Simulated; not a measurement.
`NC[SiH2][AlH2]` + `PS` → `NCSP` + `[AlH2][SiH3]`  (substitution at a C–Si bond)

Isolated molecules relaxed with PBE0-D4/def2-TZVP; ΔE leaves out vibrations. CBS: MP2 limit from def2 TZ/QZ plus the TZ coupled-cluster correction, frozen cores. This one scheme is used for every species. One conformer a species, not always the lowest.

```tsv
species	CCSD/CBS(def2) energy (Eh)
`NC[SiH2][AlH2]`	-628.60207
`PS`	-740.49727
`NCSP`	-835.03958
`[AlH2][SiH3]`	-534.05575
```

Task: Work out ΔE.

Result: ΔE = (-835.03958) + (-534.05575) − (-628.60207) − (-740.49727) = 0.00401 Eh = +2.5 kcal/mol. CCSD(T)/CBS gives +1.8 kcal/mol.

Largest T1 diagnostic among the species: 0.012.

The D4 term adds −0.8 kcal/mol with B3LYP and −0.4 kcal/mol with PBE0; it sums over pairs of atoms, weighted by their polarisabilities, and B3LYP, whose exchange is more repulsive, gets the larger term. In def2-TZVPP, CCSD(T) changes the Hartree–Fock value by −0.8 kcal/mol (the triples alone add −0.7 kcal/mol) and MP2 changes it by −1.4 kcal/mol.

B3LYP here is the variant with VWN-RPA as its local correlation; programs differ in this.

Wall times of runs on species here (5 to 12 atoms): PBE0-D4/def2-TZVPP single point (4 runs), 1.1 to 4.5 s each on 2 to 4 threads; PBE0-D4/def2-TZVP vibrational analysis (3 runs), 20 s to 3.3 min each on 2 threads. They ran on Arm Neoverse V1 or Arm Neoverse V2 (where recorded). Some hosts were shared, and the program was a development build.
